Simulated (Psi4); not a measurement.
beryllium hydride (HBe), doublet, geometry from GFN2-xTB (such geometries of metal compounds can be far from the true shape), with bond 1-2 at 2.0 times its length.

The Psi4 input:
```
memory 2 GB

molecule mol {
0 2
  Be    0.000000    0.000000   -1.574865
  H     0.000000    0.000000    1.049910
}

set basis 6-31g*
set reference uks

energy('svwn')
print_variables()
```

What does this run give for the dipole moment, total energy, number of basis functions?


* **dipole moment**: 1.03 D
* **total energy**: -15.024463 Ha
* **number of basis functions**: 17

These values belong to the state on which the SCF converged, which isn't shown to be the lowest.
